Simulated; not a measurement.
Series: H-ended zinc-blende InSb [110] rods of face-fused cages. All species are isolated molecules in the gas phase. Each species was relaxed from one start; no search for lower structures was made at this level. In the def2 sets, heavy atoms carry core potentials.

These are PBE-D3(BJ)/def2-SVP values and carry that method's errors. All candidates: neutral, multiplicity 1.

```json
{
  "dipole_moment": "40.70 D",
  "vertical electron affinity (Delta-SCF)": "2.74 eV",
  "LUMO": "-3.84 eV"
}
```

Question: Name which member has these values.
(A) In19Sb19H44 rod of 8 cages
(B) In11Sb11H28 rod of 4 cages
(C) In15Sb15H36 rod of 6 cages

Answer: A, In19Sb19H44 rod of 8 cages. The others give In11Sb11H28 rod of 4 cages: 17.57 D, 1.97 eV, -3.26 eV; In15Sb15H36 rod of 6 cages: 28.33 D, 2.42 eV, -3.60 eV
